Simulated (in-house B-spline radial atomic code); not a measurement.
Binding energies in Cf43+

NIST's tabulated ground configuration is [Kr] 4d10 4f9; each binding energy is the energy of the ion with one electron taken from that subshell, relaxed, less that of the parent. All numbers are computed (Dirac-Hartree-Fock, average of configuration; Fermi nucleus of rms radius 5.84348 fm) with an all-electron radial atomic-structure program (B-spline basis), not measured. Energies include first-order Breit, QED and recoil terms.

| subshell | X-ray name | binding energy (eV) | -ε (eV) | relaxation (eV) |
| --- | --- | --- | --- | --- |
| 1s | K | 136714 | 137721.1 | 86.0 |
| 2s | L1 | 27777.9 | 27953.9 | 42.4 |
| 2p1/2 | L2 | 26870 | 27053.5 | 48.6 |
| 2p3/2 | L3 | 21663.8 | 21778.3 | 41.4 |
| 3s | M1 | 8487 | 8533.8 | 16.8 |
| 3p1/2 | M2 | 8077 | 8124.7 | 18.4 |
| 3p3/2 | M3 | 6837.1 | 6867.8 | 15.1 |
| 3d3/2 | M4 | 6208.1 | 6237.9 | 18.4 |
| 3d5/2 | M5 | 5968.5 | 5994.0 | 17.3 |
| 4s | N1 | 3417.6 | 3429.7 | 3.4 |
| 4p1/2 | N2 | 3228.3 | 3240.2 | 3.7 |
| 4p3/2 | N3 | 2866.3 | 2873.2 | 2.7 |
| 4d3/2 | N4 | 2569.3 | 2575.2 | 3.1 |
| 4d5/2 | N5 | 2501.7 | 2506.5 | 2.8 |
| 4f | N6,7 | 2123.1 | 2127.0 | 3.4 |

Relaxation = -ε minus the binding energy without Breit, QED and recoil terms.

Emission lines follow as differences of binding energies, with λ = 12398.42 eV·Å / E:

| line | holes | energy (eV) | wavelength (Å) |
| --- | --- | --- | --- |
| K-L3 | 1s → 2p3/2 | 115049.8 | 0.10777 |
| K-L2 | 1s → 2p1/2 | 109843.6 | 0.11287 |
| K-M3 | 1s → 3p3/2 | 129876.5 | 0.095463 |
| L3-M5 | 2p3/2 → 3d5/2 | 15695.3 | 0.78994 |
| L2-M4 | 2p1/2 → 3d3/2 | 20661.9 | 0.60006 |
| L1-M3 | 2s → 3p3/2 | 20940.8 | 0.59207 |
| L3-M1 | 2p3/2 → 3s | 13176.8 | 0.94093 |
| L2-N4 | 2p1/2 → 4d3/2 | 24300.7 | 0.51021 |

Q: What screening constant σ does Moseley's law, E = (3/4)·13.6057 eV·(Z - σ)², need for K-L3?

A: σ = -8.18.

Moseley's non-relativistic formula needs a falling, then negative, screening constant for heavy elements, because relativity binds the 1s electron more strongly than the formula allows.

Q: What does it cost to remove both a 1s and a 3d3/2 electron?

A: 143130 eV, which is 204.5 eV more than the two single binding energies together.

Q: What does it cost to remove both a 3d3/2 and a 4s electron?

A: 9719.1 eV, which is 93.49 eV more than the two single binding energies together.

Q: What does it cost to remove both a 1s and a 3p3/2 electron?

A: 143760 eV, which is 208.4 eV more than the two single binding energies together.

Timing: 21 timed runs behind this took 0.65 to 0.91 s of wall time each (median 0.7 s), on one thread (processor not recorded).
